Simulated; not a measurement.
Results of a calculation; reference values are marked as such.
Np26+, 67 electrons, occupied as [Kr] 4d10 4f14 5s2 5p5.

Code: a radial shooting solver on a logarithmic mesh with Libxc functionals. Model: scalar-relativistic Kohn-Sham, SCAN, spin-polarised, spherical densities, finite nucleus; open shells are filled with parallel spins first (spin-orbit coupling, left out, can overturn this in heavy ions); meta-GGA in the generalised Kohn-Sham scheme; Fermi nuclear charge, rms radius 5.7436 fm.

Energy parts (eV):
| part | energy |
|---|---|
| total | -775084.96 |
| kinetic | 915756.79 |
| electron-nucleus | -1919714.68 |
| Hartree | 241288.05 |
| exchange-correlation | -12415.12 |

Orbitals (lengths in bohr, moments of r in powers of bohr; <r^-3> diverges for s and p1/2; r(max) is where P^2 peaks; r(90%) holds 90 % of the orbital's charge):
| orbital | occ. | eigenvalue (eV) | r(90%) | <1/r> | <r^-3> | r(max) |
|---|---|---|---|---|---|---|
| 1s up | 1 | -119834.6 | 0.0249 | 125.0 | - | 0.007970 |
| 1s down | 1 | -119834.2 | 0.0249 | 125.0 | - | 0.007970 |
| 2s up | 1 | -23088.32 | 0.0881 | 29.51 | - | 0.04748 |
| 2s down | 1 | -23088.10 | 0.0881 | 29.51 | - | 0.04748 |
| 2p up | 3 | -19233.97 | 0.0862 | 24.50 | 49790 | 0.04070 |
| 2p down | 3 | -19233.65 | 0.0862 | 24.50 | 49780 | 0.04070 |
| 3s up | 1 | -6359.562 | 0.213 | 10.88 | - | 0.1343 |
| 3s down | 1 | -6359.292 | 0.213 | 10.88 | - | 0.1343 |
| 3p up | 3 | -5287.262 | 0.224 | 9.476 | 12170 | 0.1373 |
| 3p down | 3 | -5286.959 | 0.224 | 9.476 | 12160 | 0.1373 |
| 3d up | 5 | -4369.661 | 0.211 | 8.773 | 1337 | 0.1125 |
| 3d down | 5 | -4369.325 | 0.211 | 8.773 | 1337 | 0.1125 |
| 4s up | 1 | -2115.277 | 0.447 | 4.769 | - | 0.2986 |
| 4s down | 1 | -2114.928 | 0.447 | 4.767 | - | 0.2987 |
| 4p up | 3 | -1761.352 | 0.485 | 4.202 | 3263 | 0.3189 |
| 4p down | 3 | -1761.091 | 0.485 | 4.201 | 3261 | 0.3190 |
| 4d up | 5 | -1409.201 | 0.512 | 3.808 | 331.0 | 0.3212 |
| 4d down | 5 | -1408.842 | 0.512 | 3.808 | 330.9 | 0.3213 |
| 4f up | 7 | -1040.765 | 0.520 | 3.484 | 75.47 | 0.2774 |
| 4f down | 7 | -1040.300 | 0.520 | 3.485 | 75.49 | 0.2774 |
| 5s up | 1 | -926.6502 | 0.862 | 2.287 | - | 0.6030 |
| 5s down | 1 | -923.1953 | 0.860 | 2.295 | - | 0.6011 |
| 5p up | 3 | -803.4503 | 0.939 | 2.049 | 957.8 | 0.6586 |
| 5p down | 2 | -800.0033 | 0.940 | 2.050 | 959.8 | 0.6574 |

The highest occupied level is 5p down at -800.00 eV. The spin density at the nucleus is -38.65 e/bohr^3 (1s -6.84, 2s 3.23, 3s 13.55, 4s 27.34, 5s -75.92). The electron density at the nucleus is 7.464e+06 e/bohr^3 (large components only). For comparison, the ionisation energy in NIST's Atomic Spectra Database is 810 eV (theoretical). In exact Kohn-Sham theory the highest level is minus the ionisation energy; the functional's error, spin-orbit coupling or QED terms that a run lacks, the filling of open shells and the uncertainty of a tabulated value can all part the two. The density falls to 0.001 e/bohr^3 at r = 1.51 bohr. Summed over all electrons, <r^2> = 8.050 bohr^2, which gives a Langevin (diamagnetic) susceptibility term of -6.38 x 10^-6 cm^3/mol. Spin moment in Bohr magnetons: 1.

The run behind this took 0.26 s (wall time) on one thread (processor not recorded).
